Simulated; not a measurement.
Reactions of CH₆AlClSi (`[CH3][AlH][SiH2]Cl`).

Gas-phase electronic energies from the program, PBE0-D4/def2-TZVP geometries. CCSD(T)/CBS adds triple-zeta CCSD(T) − MP2 to the extrapolated MP2 energy (def2 sets, frozen cores). This one scheme is used for every species. DFT in def2-TZVPP. B3LYP here is the variant with VWN-RPA as its local correlation; programs differ in this. For Br, Ge, Se outer-core shells are correlated without core-valence functions, which leaves a few kJ/mol of doubt a bond. Scalar relativity is left out up to krypton. One conformer a species, not always the lowest. Close contacts that the SMILES don't draw, and that count in the energies: Cl···B 2.28 Å in `B[SiH2][SiH2]Cl`; H···Al 1.98 Å in `[CH3][AlH][SiH2]S[SiH3]`.

| reaction | B3LYP-D4 (kJ/mol) | B2PLYP (kJ/mol) |
| --- | --- | --- |
| `[CH3][AlH][SiH2]Cl` + `B[SiH2]Cl` → `B[SiH2][SiH2]Cl` + `[CH3][AlH][Cl]` | -76 | -75 |
| `[CH3][AlH][SiH2]Cl` + `[CH3][GeH2][SeH]` → `[CH3][AlH][SiH2][SeH]` + `[CH3][GeH2][Cl]` | 12 | 11 |
| `[CH3][AlH][SiH2]Cl` + `CC(C)S` → `CSC(C)C` + `[AlH2][SiH2]Cl` | 53 | 57 |
| `[CH3][AlH][SiH2]Cl` + `NB(F)Cl` → `NB(F)[SiH2]Cl` + `[CH3][AlH][Cl]` | -75 | -76 |
| `[CH3][AlH][SiH2]Cl` + `[BH2][AlH][O][SiH2]C` → `[BH2][AlH][AlH][CH3]` + `C[SiH2]O[SiH2]Cl` | 37 | 40 |
| `[CH3][AlH][SiH2]Cl` + `[SiH3]S` → `[CH3][AlH][SiH2]S[SiH3]` + HCl | 15 | 22 |
| `[CH3][AlH][SiH2]Cl` + `C#CO` → `C#C[O][AlH][CH3]` + `[SiH3]Cl` | -164 | -170 |
| `[CH3][AlH][SiH2]Cl` + HBr → `Cl[SiH2]Br` + `[CH3][AlH2]` | -85 | -91 |
| `[CH3][AlH][SiH2]Cl` + `CO[SiH2]S[SiH2]F` → `CO[SiH2]S[SiH2]Cl` + `[CH3][AlH][SiH2]F` | 12 | 14 |
| `[CH3][AlH][SiH2]Cl` + `[SiH3]N[CH2][GeH3]` → `[SiH3][NH][AlH][SiH2]Cl` + `C[CH2][GeH3]` | -146 | -148 |

Task: Give the CCSD(T)/CBS values in the same order. (Best estimate.)

Result: The calculation gave: -79, 10, 55, -76, 36, 9, -162, -89, 13, -152 kJ/mol.

Largest T1 diagnostic: 0.013, for `C#CO`.

Wall-clock times of runs on species here (2 to 15 atoms): PBE0-D4/def2-TZVPP single point (30 runs), 0.2 to 9.6 s each on 2 to 4 threads, plus one NVIDIA H100 GPU for 2 of the runs; PBE0-D4/def2-TZVP vibrational analysis (26 runs), 1.5 s to 5.8 min each on 2 to 4 threads. They ran on various AMD EPYC, Arm Neoverse and Intel Xeon processors (where recorded). Some hosts and some GPUs were shared, so the times are rough. The program was a development build.
